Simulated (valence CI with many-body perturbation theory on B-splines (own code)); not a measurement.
Level structure of Fm LXXVIII

Computed by valence CI with perturbative core correlation (CI+MBPT): five valence electrons over a frozen Dirac-Fock core [Ar], radial functions for each j: 7 s, 7 p, 8 d, 6 f, 4 g, 1 h, with the one-electron correlation potential Σ1 (screened to all orders), the two-electron term Σ2, the three-electron term Σ3, Breit, model QED; selected single and double excitations, second order for the rest, scaled by the run's own slope (own B-spline code, finite nucleus).

No measured spectrum was set against this ion. As an estimate, large intervals hold to a few tenths of a per cent, small ones and those within an open d or f shell to about a per cent. Only levels of the ground parity were solved; by the run's estimate the other parity begins above the list, which can be wrong where configurations are misplaced.

Levels 1 to 10 of 10, with energies above the lowest level, (3d3/2^4 3d5/2) J=5/2. "Leading %" is the weight of the configuration and term that name the level; weights of strongly mixed levels are sums over their largest components and can fall short, so below about 35 % the name and the second component can differ from the true leading terms, or belong to a minority configuration. In the jj column 3d3/2^4 stands for four electrons in 3d with j = 3/2.

| No. | Configuration | Term | J | E (cm⁻¹) | Leading % | Second component | Leading jj |
| --- | --- | --- | --- | --- | --- | --- | --- |
| 1 | 3d⁵ | ²D | 5/2 | 0 | 29 | 21 % 3d⁵ ⁴P | 3d3/2^4 3d5/2 (100 %) |
| 2 | 3d⁵ | ⁶S | 5/2 | 2225200 | 28 | 26 % 3d⁵ ⁴P | 3d3/2^3 3d5/2^2 (99 %) |
| 3 | 3d⁵ | ²H | 11/2 | 2340200 | 48 | 27 % 3d⁵ ⁴G | 3d3/2^3 3d5/2^2 (100 %) |
| 4 | 3d⁵ | ⁴G | 7/2 | 2344200 | 29 | 27 % 3d⁵ ²F | 3d3/2^3 3d5/2^2 (100 %) |
| 5 | 3d⁵ | ⁴D | 3/2 | 2381500 | 36 | 25 % 3d⁵ ⁴P | 3d3/2^3 3d5/2^2 (100 %) |
| 6 | 3d⁵ | ²G | 9/2 | 2425000 | 38 | 23 % 3d⁵ ⁴F | 3d3/2^3 3d5/2^2 (100 %) |
| 7 | 3d⁵ | ²D | 5/2 | 2483700 | 43 | 22 % 3d⁵ ²F | 3d3/2^3 3d5/2^2 (100 %) |
| 8 | 3d⁵ | ²F | 7/2 | 2529300 | 39 | 38 % 3d⁵ ²G | 3d3/2^3 3d5/2^2 (100 %) |
| 9 | 3d⁵ | ²S | 1/2 | 2561300 | 38 | 30 % 3d⁵ ⁴P | 3d3/2^3 3d5/2^2 (99 %) |
| 10 | 3d⁵ | ²D | 3/2 | 2779300 | 68 | 14 % 3d⁵ ⁴F | 3d3/2^3 3d5/2^2 (99 %) |

The ionisation energy to 3d⁴ ³P0 of the next ion comes out as 10156 eV (NIST: 10160 ± 120 eV (theoretical)). All 10 levels together are meant to be complete up to 2890500 cm⁻¹.

The calculation behind this needed 28 s of wall time on one thread of Arm Neoverse V2. The host was shared, so the time is rough.
